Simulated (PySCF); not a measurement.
C2H6O2, SMILES OCCO (connectivity only; charge and spin as stated), charge +1, multiplicity 2. Atoms are numbered in the order given.

```xyz
10

O      1.2196    -0.3135     0.4727
C      0.6502     0.6686    -0.3290
C     -0.8330     0.3462    -0.4236
O     -1.2121    -0.7602     0.2878
H      2.1890    -0.2042     0.5875
H      0.8067     1.7020     0.0876
H      1.1208     0.7152    -1.3490
H     -1.4973     1.2116    -0.1221
H     -1.1855     0.2215    -1.4935
H     -0.3968    -1.1457     0.7219
```
Charge +1, spin multiplicity 2.

Coordinates come from a PBE-D3(BJ)/def2-SVP optimisation. The geometry has at least one imaginary mode, so it is a saddle point at that level. The multiplicity is an assumed one; other spin states were not compared. Other conformers were not sampled.

Calculation: PBE-D3(BJ)/def2-SVP in PySCF.

Frequencies are harmonic and unscaled.

| mode | ν (cm⁻¹) | IR (km/mol) | moving atoms (share of kinetic energy) |
|---|---|---|---|
| 1 | 41i | 20.3 | H 67 %, O 18 %, C 15 % |
| 2 | 295 | 0.5 | O 78 %, H 18 % |
| 3 | 338 | 211.7 | H 81 %, O 15 % |
| 4 | 553 | 43.8 | H 92 % |
| 5 | 665 | 9.2 | H 69 %, C 22 %, O 9 % |
| 6 | 674 | 26.6 | C 40 %, H 30 %, O 30 % |
| 7 | 877 | 2.7 | C 53 %, H 30 %, O 17 % |
| 8 | 911 | 14.3 | C 49 %, H 48 % |
| 9 | 1044 | 3.2 | H 94 % |
| 10 | 1056 | 188.2 | H 60 %, C 22 %, O 18 % |
| 11 | 1084 | 110.9 | H 72 %, O 16 %, C 12 % |
| 12 | 1138 | 0.1 | H 92 % |
| 13 | 1162 | 31.6 | C 36 %, H 33 %, O 31 % |
| 14 | 1206 | 201.9 | H 86 %, C 10 % |
| 15 | 1271 | 58.5 | H 49 %, C 40 %, O 11 % |
| 16 | 1291 | 4.5 | H 81 %, C 11 %, O 8 % |
| 17 | 1325 | 119.8 | H 91 % |
| 18 | 1357 | 12.0 | C 48 %, H 47 % |
| 19 | 2767 | 48.6 | H 92 % |
| 20 | 2804 | 116.2 | H 94 % |
| 21 | 2851 | 65.9 | H 94 % |
| 22 | 2867 | 18.1 | H 92 %, C 8 % |
| 23 | 3320 | 139.8 | H 94 % |
| 24 | 3641 | 435.4 | H 94 % |
